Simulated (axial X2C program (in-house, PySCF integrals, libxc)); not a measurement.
## What spin–orbit coupling does to TsH

Computed with an in-house all-electron X2C program for linear molecules (integrals from PySCF). Spin-free means the one-electron spin-free X2C Hamiltonian; two-component (2c) means X2C with spin–orbit coupling and atomic mean-field two-electron Coulomb and Gaunt terms, so the difference of the two also holds small scalar two-electron terms. Basis: Ts dyall-cv3z [14s16p11d8f1g], H dyall-v3z [6s2p1d] (cores contracted in-house); Gaussian nuclei, density fitting, unrestricted open shells. Masses: Ts 294 u (mass number), H 1.008 u.

Spin-free state: M_S = 0, Λ = 0 (closed shell); fragments Ts + H.

```csv
level,Re (Å),ωe (cm⁻¹),De (eV),μ (D)
PBE0,1.807,2018.7,2.771,-0.55
HF,1.795,2092.8,1.640,-0.70
MP2,1.785,2090.6,2.757,n/a
CCSD,1.799,2017.2,2.794,n/a
CCSD(T),1.803,1991.1,2.853,n/a
PBEsol,1.819,1965.0,3.069,-0.45
```

Correlated methods: 18 electrons correlated (number of frozen shells: Ts 6 s, 5 p, 3 d, 2 f; H none), 178 virtual spin orbitals or spinors in MP2, 110 natural virtuals in coupled cluster.

Dipoles are positive if H is the positive end.

Two-component determinant lowest at the distance of the search:

Ω = 0 (closed shell); fragments Ts + H.

```json
{"level": "PBE0", "Re (Å)": "1.963", "ωe (cm⁻¹)": "1550.3", "De (eV)": "1.773", "μ (D)": "-1.97"}
{"level": "HF", "Re (Å)": "1.971", "ωe (cm⁻¹)": "1562.0", "De (eV)": "0.662", "μ (D)": "-2.60"}
{"level": "MP2", "Re (Å)": "1.918", "ωe (cm⁻¹)": "1652.3", "De (eV)": "1.636", "μ (D)": "n/a"}
{"level": "CCSD", "Re (Å)": "1.957", "ωe (cm⁻¹)": "1534.0", "De (eV)": "1.779", "μ (D)": "n/a"}
{"level": "CCSD(T)", "Re (Å)": "1.962", "ωe (cm⁻¹)": "1506.5", "De (eV)": "1.835", "μ (D)": "n/a"}
{"level": "PBEsol", "Re (Å)": "1.971", "ωe (cm⁻¹)": "1516.8", "De (eV)": "2.063", "μ (D)": "-1.72"}
```

Question: From the two tables, how do the constants change at the CCSD(T) level (2c against spin-free)?

Answer: At the CCSD(T) level Re rises by 0.159 Å and ωe drops by 484.6 cm⁻¹; De changes by -1.018 eV.

The state is a single determinant with fixed occupations, the lowest that a limited PBE0 search found. Closed shells are restricted here (equal orbitals for both partners); the stretched side of such a curve lies too high. Dissociation energies refer to the lowest single-determinant-based atoms at the same level and basis. Coupled cluster ran in a truncated set of natural virtual spinors; the MP2 energy of the rest was added. (T) has no such correction and the atoms are truncated less, which lowers De at CCSD(T) by a hundredth of an eV or more. The functionals have no current-density term, which raises determinants with orbital currents, atoms included.

Time and hardware: 10 timed runs behind this (inputs of 2 atoms) took 2.3 s to 3 min of wall time each (median 4.8 s), on one thread of Intel Xeon at 2.3 GHz. The hosts were shared with other jobs.
